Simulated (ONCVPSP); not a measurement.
**Pseudopotential generation for americium: ONCV, Wu-Cohen, scalar-relativistic.**

* Element: Am
* Generator: ONCVPSP 4.0.1
* Type: optimised norm-conserving Vanderbilt (ONCV)
* Functional: Wu-Cohen
* Relativity: scalar-relativistic
* Frozen core: [Xe] 4f14 5d10
* Valence charge: 17
* Reference configuration: 5f7 6s2 6p6 7s2
* Partial waves: 6s+7s: rc 2.10 bohr, ncon 4, nbas 8, qcut 5.1 1/bohr, 2 projectors; 6p: rc 2.00 bohr, ncon 3, nbas 7, qcut 3.7 1/bohr, 2 projectors, debl 3.1 Ha; d scattering state at 0.32 Ha: rc 2.30 bohr, ncon 4, nbas 7, qcut 4.1 1/bohr, 2 projectors, debl 1.4 Ha; 5f: rc 1.15 bohr, ncon 4, nbas 9, qcut 9.5 1/bohr, local
* Local potential: the f channel
* Core correction: Teter function, fcfact 4.75, rcfact 1.1

In the d channel the program set the typed energies aside and used 0.050, 1.450 Ha.

All-electron outer shells of the reference configuration (Wu-Cohen, scalar-relativistic, ld1.x):

| shell | level (eV) | outermost node (bohr) | outermost maximum (bohr) |
| --- | --- | --- | --- |
| 6s | -50.86 | 0.73 | 1.26 |
| 6p | -22.88 | 0.83 | 1.52 |
| 7s | -3.91 | 1.66 | 3.43 |
| 5f | -2.53 | 0.41 | 0.96 |

Calculated quality:

```json
{
 "Cutoffs needed": "179 Ha and 262 Ha (the cutoffs (Ha) at which the residual kinetic energy of the hardest occupied pseudo-wave falls to 1 and 0.1 mHa per electron)",
 "Ghost test": "ghosts flagged at negative energy: s at -556.2 eV, p at -28.4 eV; GHOST(+) flagged for d at 65.8 eV, s at 108.6 eV; a true bound ghost makes a file unfit for plane-wave use",
 "Configuration tests": "2 of 4 tests not solved or not reliable",
 "rms error of d²Exc/dni dnj": "4.98 mHa without and 2.73 mHa with the model core"
}
```

Generation and tests took about 4.7 s on one core of a shared server CPU.
